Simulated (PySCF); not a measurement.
Task: Write Cartesian coordinates for `C=CC1CC[NH2+]CC1` as optimised with GFN2-xTB. (Charge +1.)

Result: 
```
atom  x, y, z in Å
C1     3.218    0.034    0.376
C2     2.043   -0.563    0.388
C3     0.748    0.116    0.037
C4    -0.220    0.074    1.227
C5    -1.553    0.714    0.865
N6    -2.141    0.001   -0.302
C7    -1.250    0.073   -1.493
C8     0.086   -0.576   -1.162
H9     3.333    1.071    0.109
H10    4.120   -0.491    0.635
H11    1.957   -1.606    0.660
H12    0.955    1.159   -0.220
H13   -0.375   -0.961    1.539
H14    0.213    0.608    2.072
H15   -2.249    0.661    1.703
H16   -1.412    1.761    0.590
H17   -3.064    0.388   -0.526
H18   -2.259   -0.988   -0.049
H19   -1.732   -0.434   -2.331
H20   -1.110    1.124   -1.752
H21   -0.057   -1.636   -0.942
H22    0.740   -0.509   -2.031
```

Any rigid rotation of these coordinates is as good. Atoms count from 1 in this order. The 6 C–C bonds span 1.318 Å (C1=C2, drawn double) to 1.534 Å (C3–C4, drawn single), a spread of 0.216 Å. C2 (alkene CH carbon) is planar (angles 124.2°, 120.6° and 115.2°, sum 360.0°, 0.00 Å off the plane of its three neighbours). C1 (terminal =CH2 carbon) is planar (angles 122.2°, 121.6° and 116.2°, sum 360.0°, 0.00 Å off the plane of its three neighbours). The 6-membered ring C3–C4–C5–N6–C7–C8 has internal angles of 108.8° to 111.6°; it is puckered, 0.24 Å rms from its mean plane, widest ring torsion 60°.

Bonds between heavy atoms (Å): C1=C2 1.318, C2–C3 1.504, C3–C4 1.534, C4–C5 1.521, C5–N6 1.489, N6–C7 1.489, C7–C8 1.521, C3–C8 1.534.

The geometry is computed with GFN2-xTB (gas phase).

Point group: Cs (every atom within 0.08 Å of its image). Stationary, but not proved a minimum. Torsions: C1–C2–C3–C4 -120°, C2–C3–C4–C5 -178°, C3–C4–C5–N6 58°, C4–C5–N6–C7 -60°, C5–N6–C7–C8 60°.

One conformer stands for the species.

Cost: the PBE0/pcSseg-1 NMR shielding run behind this (22 atoms in its input) needed 37 s of wall time on one thread (processor not recorded).
